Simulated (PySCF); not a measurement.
# Ions at one geometry of [Pb(Cp)]+

PySCF 2.14.0, RKS PBE0, Pb def2-SVP with ECP60, C def2-SVP, H def2-SVP; non-relativistic Hamiltonian with scalar-relativistic core potentials where named; density fitting; no spin-orbit coupling; singlets restricted, open shells unrestricted. The geometry is relaxed for charge +1, singlet, vacuum:

```xyz
11

Pb    0.0000    0.0000   -0.5560
C     1.2136    0.0000    1.7090
C     0.3750    1.1542    1.7090
C    -0.9818    0.7133    1.7090
C    -0.9818   -0.7133    1.7090
C     0.3750   -1.1542    1.7090
H     2.3033    0.0000    1.7630
H     0.7118    2.1906    1.7630
H    -1.8634    1.3538    1.7630
H    -1.8634   -1.3538    1.7630
H     0.7117   -2.1906    1.7630
```

Energies count from the relaxed state; an electron taken off or put on is at rest in vacuum. Charges and spins are Mulliken's.

| state | energy (eV) | spin squared | charge on Pb1 (e) | spin on Pb1 (e) | dipole about the centre of mass (D) |
| --- | --- | --- | --- | --- | --- |
| charge +1, singlet, vacuum | 0.00 | 0.00 | 0.83 | 0.00 | 0.84 |
| charge +2, doublet, vacuum | 14.24 | 0.76 | 1.15 | 0.11 | 5.35 |

Task: What does the state charge 0, doublet, vacuum give?

Result: energy (eV) -4.62, spin squared 0.75, charge on Pb1 (e) 0.17, spin on Pb1 (e) 0.93, dipole about the centre of mass (D) 0.01.

With an electron taken off (doublet) the charges change, summed by element, by Pb +0.32 e, C +0.31 e, H +0.37 e. The vertical ionisation energy is 14.24 eV, against −ε(HOMO) = 12.33 eV of the relaxed state. The level lies 1.9 eV too high, as is usual for semilocal functionals and global hybrids, which keep a self-interaction error.

With an electron put on (doublet) the charges change, summed by element, by Pb -0.66 e, C -0.03 e, H -0.31 e. The vertical electron affinity is 4.62 eV, against −ε(LUMO) = 6.35 eV of the relaxed state.

Open shells may have lower solutions than those found.

Timing: 4 timed runs behind this (inputs of 11 atoms) needed 5.7 to 25 s of wall time each, on 2 threads of Arm Neoverse V2. The hosts were shared with other jobs, which can slow a run.
